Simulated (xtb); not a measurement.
xtb input (GFN1-xTB):

```bash
xtb mol.xyz --gfn 1 --opt tight --chrg 0 --uhf 0
```
mol.xyz:
```
3

Hg     0.00000000     0.00000000     0.00000000
Cl    -0.00000000    -0.00000000    -2.28483868
Cl     0.00000000     0.00000000     2.28483868
```

Output:

```
           -------------------------------------------------
          |                Calculation Setup                |
           -------------------------------------------------

           -------------------------------------------------
          |                 G F N 1 - x T B                 |
           -------------------------------------------------

        Reference                      10.1021/acs.jctc.7b00118
      * Hamiltonian:
        H0-scaling (s, p, d)           1.850000    2.250000    2.000000
        zeta-weighting                 0.000000
      * Dispersion:
        s8                             2.400000
        a1                             0.630000
        a2                             5.000000
        s9                             0.000000
      * Repulsion:
        kExp                           1.500000
        rExp                           1.000000
      * Coulomb:
        alpha                          2.000000
        third order                    atomic
        anisotropic                    false
      * Halogen bond correction:
        rad-scale                      1.300000
        damping                        0.440000

          ...................................................
          :                      SETUP                      :
          :.................................................:
          :  # basis functions                  24          :
          :  # atomic orbitals                  22          :
          :  # shells                            8          :
          :  # electrons                        16          :
          :  # halogen bonds                     0          :
          :  max. iterations                   250          :
          :  Hamiltonian                  GFN1-xTB          :
          :  restarted?                      false          :
          :  GBSA solvation                  false          :
          :  PC potential                    false          :
          :  electronic temp.          300.0000000     K    :
          :  accuracy                    1.0000000          :
          :  -> integral cutoff          0.2500000E+02      :
          :  -> integral neglect         0.1000000E-07      :
          :  -> SCF convergence          0.1000000E-05 Eh   :
          :  -> wf. convergence          0.2000000E-04 e    :
          :  Broyden damping             0.4000000          :
          :  net charge                          0          :
          :  unpaired electrons                  0          :
          ...................................................

 iter      E             dE          RMSdq      gap      omega  full diag
   1     -9.4158078 -0.941581E+01  0.463E+00    5.42       0.0  T
   2     -9.4170794 -0.127160E-02  0.254E+00    5.24       1.0  T
   3     -9.4173355 -0.256050E-03  0.304E-01    5.09       1.0  T
   4     -9.4173559 -0.204867E-04  0.477E-03    5.11      12.1  T
   5     -9.4173559 -0.136205E-08  0.274E-03    5.11      21.1  T
   6     -9.4173559 -0.100540E-08  0.179E-06    5.11   32233.2  T
   7     -9.4173559  0.159872E-13  0.446E-07    5.11  100000.0  T
[...]
 classical contributions        ...        0 min,  0.000 sec (  0.203%)
 integral evaluation            ...        0 min,  0.001 sec ( 38.284%)
 iterations                     ...        0 min,  0.000 sec ( 13.455%)
 molecular gradient             ...        0 min,  0.001 sec ( 42.637%)
 printout                       ...        0 min,  0.000 sec (  2.611%)

         :::::::::::::::::::::::::::::::::::::::::::::::::::::
         ::                     SUMMARY                     ::
         :::::::::::::::::::::::::::::::::::::::::::::::::::::
         :: total energy              -9.412336216794 Eh    ::
         :: gradient norm              0.000235165827 Eh/a0 ::
         :: HOMO-LUMO gap              5.111612914876 eV    ::
         ::.................................................::
         :: SCC energy                -9.417355939456 Eh    ::
         :: -> electrostatic           0.031259948492 Eh    ::
         :: repulsion energy           0.006023515067 Eh    ::
         :: dispersion energy         -0.001003792405 Eh    ::
         :: halogen bond corr.         0.000000000000 Eh    ::
         :: add. restraining           0.000000000000 Eh    ::
         :: total charge               0.000000000000 e     ::
         :::::::::::::::::::::::::::::::::::::::::::::::::::::

           -------------------------------------------------
          |                Property Printout                |
           -------------------------------------------------

    * Orbital Energies and Occupations

         #    Occupation            Energy/Eh            Energy/eV
      -------------------------------------------------------------
         1        2.0000           -0.9223560             -25.0986
         2        2.0000           -0.9221853             -25.0939
         3        2.0000           -0.5901517             -16.0588
         4        2.0000           -0.4984398             -13.5632
         5        2.0000           -0.4973337             -13.5331
         6        2.0000           -0.4973337             -13.5331
         7        2.0000           -0.4889313             -13.3045
         8        2.0000           -0.4889313             -13.3045 (HOMO)
         9                         -0.3010830              -8.1929 (LUMO)
        10                         -0.1662957              -4.5251
        11                         -0.1662957              -4.5251
        12                         -0.0542153              -1.4753
        13                         -0.0542153              -1.4753
        14                         -0.0542079              -1.4751
        15                         -0.0542079              -1.4751
        16                         -0.0541569              -1.4737
        17                         -0.0541569              -1.4737
        18                         -0.0541414              -1.4733
        19                         -0.0368090              -1.0016
       ...                                ...                  ...
        22                          0.3814202              10.3790
      -------------------------------------------------------------
                  HL-Gap            0.1878483 Eh            5.1116 eV
             Fermi-level           -0.3950071 Eh          -10.7487 eV

  Mulliken/CM5 charges         n(s)   n(p)   n(d)
     1Hg    0.44086  0.53773   1.082  0.477  0.000
     2Cl   -0.22043 -0.26886   1.920  5.301 -0.001
     3Cl   -0.22043 -0.26886   1.920  5.301 -0.001

Wiberg/Mayer (AO) data.
largest (>0.10) Wiberg bond orders for each atom

 ---------------------------------------------------------------------------
     #   Z sym  total        # sym  WBO       # sym  WBO       # sym  WBO
 ---------------------------------------------------------------------------
     1  80 Hg   1.865 --     2 Cl   0.933     3 Cl   0.933
     2  17 Cl   1.156 --     1 Hg   0.933     3 Cl   0.223
     3  17 Cl   1.156 --     1 Hg   0.933     2 Cl   0.223
 ---------------------------------------------------------------------------

Topologies differ in total number of bonds
Writing topology from bond orders to xtbtopo.mol

 dipole moment from electron density (au)
     X       Y       Z
  -0.0000  -0.0000  -0.0000  total (Debye):    0.000

           -------------------------------------------------
Note: The following floating-point exceptions are signalling: IEEE_DIVIDE_BY_ZERO IEEE_DENORMAL
normal termination of xtb
          |                Geometry Summary                 |
           -------------------------------------------------

      molecular mass/u    :      271.5050422
   center of mass at/Å    :        0.0000000       0.0000000       0.0000000
  moments of inertia/u·Å² :        0.0000000E+00   0.3701633E+03   0.3701633E+03
rotational constants/cm⁻¹ :             Infinity   0.4554107E-01   0.4554107E-01

 * 2 selected distances

     #   Z          #   Z                                           value/Å
     1  80 Hg       2  17 Cl                                      2.2848389 (max)
     1  80 Hg       3  17 Cl                                      2.2848389

 * 1 distinct bonds (by element types)

   Z      Z             #   av. dist./Å        max./Å        min./Å
  17 Cl  80 Hg          2     2.2848389     2.2848389     2.2848389

optimized geometry written to: xtbopt.xyz

           -------------------------------------------------
          | TOTAL ENERGY               -9.412336216794 Eh   |
          | GRADIENT NORM               0.000235165827 Eh/α |
          | HOMO-LUMO GAP               5.111612914876 eV   |
           -------------------------------------------------

------------------------------------------------------------------------
------------------------------------------------------------------------
 total:
 SCF:
 ANC optimizer:
```
